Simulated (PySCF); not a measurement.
K (SMILES [K+]), charge +1, singlet.

The PySCF input:
```python
from pyscf import gto, scf, dft

mol = gto.M(
    atom='''
K     0.00000000    0.00000000    0.00000000
''',
    basis='def2-sv(p)',
    charge=1,
    verbose=4,
)

mf = dft.RKS(mol)
mf.xc = 'b97-1'
mf.kernel()
```

Q: Give the total energy at the level PySCF with B97-1/def2-SV(P).

A: -599.6163 Eh

Q: Estimate the HOMO-LUMO gap that B97-1/def2-SV(P) returns for this input.

A: 21.47 eV
